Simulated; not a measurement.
Reactions of CH₄GeO₂, SMILES `C[O][Ge][OH]`.

Isolated molecules relaxed with PBE0-D4/def2-TZVP; ΔE leaves out vibrations. CBS: MP2 limit from def2 TZ/QZ plus the TZ coupled-cluster correction, frozen cores. This one scheme is used for every species. For Br, Ge outer-core shells are correlated without core-valence functions, which leaves a few kJ/mol of doubt a bond. Scalar relativity is left out up to krypton. One conformer a species, not always the lowest.

**Question.** Order these by ΔE at CCSD(T)/CBS, lowest first. (Estimate.)
A. `C[O][Ge][OH]` → `[OH][GeH]` + `C=O`
B. `C[O][Ge][OH]` + NH₃ → `[NH2][Ge][OH]` + CH₃OH
C. `C[O][Ge][OH]` → `O=C[O][GeH3]`
D. `C[O][Ge][OH]` + HBr → `[OH][Ge][Br]` + CH₃OH
E. `C[O][Ge][OH]` + `[OH][Al]([F])[Cl]` → `[OH][Ge][OH]` + `C[O][Al]([F])[Cl]`
F. `C[O][Ge][OH]` + `CC` → `C[CH2][Ge][OH]` + CH₃OH
G. `C[O][Ge][OH]` + H₂ → `[OH][GeH]` + CH₃OH
H. `C[O][Ge][OH]` + `CSC=N` → `C[S][Ge][OH]` + `COC=N`

**Answer.** D (-0.46 eV), H (-0.13 eV), E (+0.13 eV), B (+0.36 eV), C (+0.78 eV), G (+1.01 eV), F (+1.26 eV), A (+2.30 eV).

Largest T1 diagnostic: 0.016, for `[OH][GeH]`.

Wall-clock times of runs on species here: PBE0-D4/def2-TZVP vibrational analysis (16 runs), 0.15 s to 2.8 min each. They ran on 2 to 4 threads of various AMD EPYC, Arm Neoverse and Intel Xeon processors (where recorded). Some shared hosts; development build.
